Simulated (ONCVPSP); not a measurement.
## Building the ONCV potential for As (LDA (Perdew-Zunger), scalar-relativistic).

The input file (ONCVPSP 4.0.1):

```
# ATOM AND REFERENCE CONFIGURATION
# atsym  z   nc   nv     iexc    psfile
  As 33.00    4    4        3      upf
#
#   n    l    f
    1    0    2.00
    2    0    2.00
    2    1    6.00
    3    0    2.00
    3    1    6.00
    3    2   10.00
    4    0    1.00
    4    1    4.00
#
# PSEUDOPOTENTIAL AND OPTIMIZATION
# lmax
    2
#
#   l,   rc,      ep,       ncon, nbas, qcut
    0    1.20    0.00    4    7    7.00
    1    1.10    0.00    4    8   11.10
    2    0.75    0.00    3    7   19.50
#
# LOCAL POTENTIAL
# lloc, lpopt,  rc(5),   dvloc0
    4    5    0.70    1.00
#
# VANDERBILT-KLEINMAN-BYLANDER PROJECTORs
# l, nproj, debl
    0    1    1.30
    1    2    3.20
    2    2    2.30
#
# MODEL CORE CHARGE
# icmod, fcfact, rcfact
    0    0.00    0.00
#
# LOG DERIVATIVE ANALYSIS
# epsh1, epsh2, depsh
   -6.00    5.00    0.04
#
# OUTPUT GRID
# rlmax, drl
    6.00    0.01
#
# TEST CONFIGURATIONS
# ncnf
    4
# nvcnf
#   n    l    f
    4
    3    1    6.00
    3    2   10.00
    4    0    2.00
    4    1    3.00
#
    4
    3    1    6.00
    3    2   10.00
    4    0    2.00
    4    1    2.00
#
    4
    3    1    6.00
    3    2   10.00
    4    0    2.00
    4    1    1.00
#
    4
    3    1    6.00
    3    2    9.00
    4    0    2.00
    4    1    4.00
#
```

Command:

```bash
oncvpsp.x < As.dat > As.out
```

Resulting log (shortened: citation, most of the input echo, consistency checks and plot data are left out):

```
ONCVPSP  (Optimized Norm-Conservinng Vanderbilt PSeudopotential)
scalar-relativistic version 4.0.1

#   n    l    f        energy (Ha)
    1    0    2.00    -4.2998514E+02
    2    0    2.00    -5.4609156E+01
    2    1    6.00    -4.7944002E+01
    3    0    2.00    -7.0255431E+00
    3    1    6.00    -4.9641900E+00
    3    2   10.00    -1.5627217E+00
    4    0    1.00    -5.7282158E-01
    4    1    4.00    -2.1976465E-01

Reference configufation results
  iterations    22
  all-electron total energy (Ha)   -2.25740241D+03

Begin loop to  construct optimized pseudo wave functions
and semi-local pseudopoentials for all angular momenta

Calculating optimized projector #   1

 for l=   0

    Fraction of norm inside rc  0.130733
    Optimizing pswf for qcut=   7.00 a_B^-1,  ecut=  24.49 Ha

optimize: ERROR ps0norm > uunorm, code will stop
```

The run stopped because the continuity conditions at rc already need more norm inside rc than the all-electron wave has, so norm conservation cannot be met.

The run took about 0.17 s on one core of a shared server CPU.
